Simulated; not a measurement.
Relaxations of different proposals for one formula. Al(Me)2(OH), drawn as [CH3][Al]([CH3])[OH]. Multiplicity 1 throughout.

Each start was first relaxed at a cheaper level, as named. Atoms are numbered as in the pre-relaxed start A:

```xyz
11

Al     0.3321    -0.0112     0.2002
C     -1.0825    -1.3606     0.2324
H     -0.7609    -2.2764    -0.2760
H     -1.9949    -1.0187    -0.2632
H     -1.3465    -1.6484     1.2549
C      0.3002     1.6386    -0.8332
H      1.1421     1.6756    -1.5319
H      0.4042     2.5094    -0.1782
H     -0.6194     1.7616    -1.4104
O      1.7432    -0.2506     1.1276
H      1.8822    -1.0192     1.6778
```
Charge 0, spin multiplicity 1.

A. all coordinates scaled by 0.88; pre-relaxed with PBE0/def2-TZVP
B. positions of C6 and O10 exchanged; pre-relaxed with PBE0/def2-TZVP
C. positions of Al1 and C2 exchanged; pre-relaxed with PBE0/def2-TZVP

Question: Which starts end as the molecule drawn (same bond graph) with frozen-core MP2/def2-TZVP, restricted?

Answer: A. The others end as: B → lost C–H, C–H, O–H; formed C–H, H–O, H–O (bonds: 2 Al–C, 1 Al–O, 5 C–H, 2 H–O); C → C[C+](O)[AlH3-].

```tsv
	first stationary point	ΔE (kcal/mol)
A	minimum	0.0
B	minimum	78.3
C	minimum	99.1
```

ΔE is the electronic energy of the final structure above the lowest one found. Bonds are judged by distance (1.2 times the sum of covalent radii, 1.32 for bridging hydrogen, 1.5 where pieces are held stiffly; atoms across a flat four-ring of two O, N, S or halogen bridges, and doubly bridged s-block atoms, are not joined). A few starts can't show that the lowest structure is among them.
